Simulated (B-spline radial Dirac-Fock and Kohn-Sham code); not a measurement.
## Form factor and incoherent scattering function of Pu⁴⁺

System: Pu⁴⁺, configuration 1s2 2s2 2p6 3s2 3p6 3d10 4s2 4p6 4d10 4f14 5s2 5p6 5d10 5f3 6s2 6p6 7s1 (not the ground configuration).

Input file task.json (cfg lists n, l and occupation; rrms is the nuclear radius in fm):

```json
{"items": [{
  "Z": 94,
  "q": 4,
  "cfg": [[1, 0, 2], [2, 0, 2], [2, 1, 6], [3, 0, 2], [3, 1, 6], [3, 2, 10], [4, 0, 2], [4, 1, 6], [4, 2, 10], [4, 3, 14], [5, 0, 2], [5, 1, 6], [5, 2, 10], [5, 3, 3], [6, 0, 2], [6, 1, 6], [7, 0, 1]],
  "A": 244,
  "rrms": 5.8948,
  "do": ["scatter"],
  "s": [0.0, 0.05, 0.1, 0.15, 0.2, 0.25, 0.3, 0.35, 0.4, 0.45, 0.5, 0.6, 0.7, 0.8, 0.9, 1.0, 1.1, 1.2, 1.4, 1.6, 1.8, 2.0, 2.5, 3.0, 3.5, 4.0, 5.0, 6.0],
  "pz": [0, 0.1, 0.14, 0.19, 0.27, 0.38, 0.53, 0.74, 1.0, 1.4, 2.0, 2.8, 3.9, 5.4, 7.6, 11.0, 15.0, 21.0, 29.0, 40.0, 56.0],
  "hv_scatter": [1000, 8047.8, 10000, 20000, 100000, 200000, 500000, 1000000]
}]}
```

Launch: `python xray_run.py task.json out`

These are calculated numbers from a radial finite-basis atomic code; the model is configuration-average Dirac-Fock orbitals. f₀ is the Fourier transform of the spherical electron density, S the Waller-Hartree incoherent function, and s = sin θ/λ.

| s (Å⁻¹) | f₀ | S |
| --- | --- | --- |
| 0 | 90.000 | 0.000 |
| 0.05 | 89.039 | 1.060 |
| 0.1 | 86.415 | 3.574 |
| 0.15 | 82.720 | 6.512 |
| 0.2 | 78.543 | 9.418 |
| 0.25 | 74.285 | 12.200 |
| 0.3 | 70.172 | 14.858 |
| 0.35 | 66.319 | 17.399 |
| 0.4 | 62.776 | 19.786 |
| 0.45 | 59.544 | 21.986 |
| 0.5 | 56.595 | 24.014 |
| 0.6 | 51.392 | 27.751 |
| 0.7 | 46.898 | 31.259 |
| 0.8 | 42.961 | 34.555 |
| 0.9 | 39.503 | 37.615 |
| 1 | 36.459 | 40.434 |
| 1.1 | 33.757 | 42.999 |
| 1.2 | 31.329 | 45.300 |
| 1.4 | 27.102 | 49.197 |
| 1.6 | 23.552 | 52.452 |
| 1.8 | 20.633 | 55.350 |
| 2 | 18.327 | 58.017 |
| 2.5 | 14.685 | 63.894 |
| 3 | 12.592 | 68.613 |
| 3.5 | 10.846 | 72.156 |
| 4 | 9.197 | 74.799 |
| 5 | 6.655 | 78.537 |
| 6 | 5.299 | 81.132 |

f₀ starts at the number of electrons, 90, and has fallen to half at s ≈ 0.75 Å⁻¹. The sum of ⟨r²⟩ over the electrons is 53.46 bohr².
